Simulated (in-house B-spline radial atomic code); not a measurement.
RPA and G0W0 on LDA VWN5: Lr⁺

Configuration [Rn] 5f14 7s2, mean-field start LDA VWN5. Computed with an all-electron radial atomic-structure program (B-spline basis): all electrons, scalar-relativistic (spin-free one-electron X2C), finite nucleus, each spin shell either full or empty, empty states to l = 9 with an (l + 1/2)⁻⁴ tail; G0W0 by contour deformation at full frequency.

Without the two-electron picture change, the correlation of inner shells comes somewhat too large for so heavy an element.

Command:
```bash
python run_gw.py task.json out
```
Settings (radii: box in bohr, nucleus in fm):
```
Z                        103
electrons                102
configuration            [Rn] 5f14 7s2
hamiltonian              x2c
method                   lda,vwn
lmax                     9
rms_radius               5.94651
spin_polarised           False
box_radius               23.78
intervals                69
ion_configuration        [Rn] 5f14 7s1
```

Cost of the run: 23 s on 1 thread of Arm Neoverse V2, on a shared host.

Energies (hartree):

```tsv
term	value
mean-field total	-37534.22558
Hartree-Fock functional on these orbitals	-37543.26211
direct second order	-11.729
second-order exchange	2.7974
SOSEX correction	2.5845
```

(1) What is the RPA correlation energy, and what remains with SOSEX?

Quasi-particle levels (eV):

```json
{"level": "7s", "occupied": "yes", "mean field": "-11.683", "Σx - vxc": "-1.43", "Σc": "?", "QP weight": "?", "G0W0": "?"}
{"level": "6d", "occupied": "no", "mean field": "-8.320", "Σx - vxc": "5.76", "Σc": "-2.83", "QP weight": "0.625", "G0W0": "-5.394"}
```

G0W0 = mean field + (Σx - vxc) + Σc, with Σc (partial-wave tail included) taken at the quasi-particle energy. Only the outer levels were computed. Levels of low weight are left out.

(2) Where does G0W0 put 7s?

(3) What does it cost to remove one electron (to [Rn] 5f14 7s1) by differences of total energies, each species on its own start (correlation terms add to the Hartree-Fock functional)?

## Answers

(1) RPA gives -9.9933 hartree (-2.67 eV per electron); RPA + SOSEX gives -7.4088, and the second-order doubles -8.9314 hartree (no singles). SOSEX takes back 26 % of the RPA value.

(2) At -14.777 eV, with Σc = -1.66 eV and a quasi-particle weight of 0.900. The tabulated removal energy is 14.54 ± 0.04 eV (NIST, tabulated theory); the calculation leaves out spin-orbit coupling, Breit and QED terms, and what these don't explain is the method's own error.

(3) LDA VWN5 14.839 eV, Hartree-Fock functional 12.928 eV, + RPA 14.880 eV, + RPA + SOSEX 14.483 eV, + second order 16.106 eV. Tabulated: 14.54 ± 0.04 eV (NIST, tabulated theory); the calculation leaves out spin-orbit coupling, Breit and QED terms, and what these don't explain is the method's own error.
